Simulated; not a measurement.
Problem. All-electron atom: Po43+ in [Kr] 4d5. All-electron calculation, non-relativistic Kohn-Sham, PBE, spin-polarised, spherical densities, point nucleus; open shells are filled with parallel spins first (spin-orbit coupling, left out, can overturn this in heavy ions); relativity is left out, which matters for an element this heavy. Program: a radial shooting solver on a logarithmic mesh with Libxc functionals. Some entries of the table are withheld. Estimate them.

| orbital | occ. | eigenvalue (eV) | r(max) (bohr) |
|---|---|---|---|
| 1s up | 1 | -85067.29 | 0.01196 |
| 1s down | 1 | -85067.15 | 0.01196 |
| 2s up | 1 | -16080.34 | 0.06487 |
| 2s down | 1 | -16073.06 | 0.06486 |
| 2p up | 3 | -15573.08 | 0.05027 |
| 2p down | 3 | -15567.49 | 0.05026 |
| 3s up | 1 | -5331.124 | 0.1755 |
| 3s down | 1 | -5327.182 | 0.1754 |
| 3p up | 3 | -5095.147 | 0.1647 |
| 3p down | 3 | -5091.289 | 0.1647 |
| 3d up | 5 | -4660.834 | 0.1288 |
| 3d down | 5 | -4655.324 | 0.1290 |
| 4s up | 1 | -2461.628 | 0.3672 |
| 4s down | 1 | -2446.598 | 0.3673 |
| 4p up | 3 | -2355.522 | 0.3623 |
| 4p down | 3 | -2340.346 | 0.3624 |
| 4d up | 5 | (1) | 0.3452 |
| 4d down | 0 | (2) | 0.3453 |
| 5s up | 0 | -1410.118 | 0.6537 |
| 5s down | 0 | -1404.054 | 0.6552 |
| 5p up | 0 | -1358.512 | 0.6568 |
| 5p down | 0 | -1352.506 | 0.6584 |

Solution. 
(1) 4d up eigenvalue (eV): -2165.968
(2) 4d down eigenvalue (eV): -2150.420

Time and hardware: the run behind this needed 0.13 s of wall time on one thread (processor not recorded).
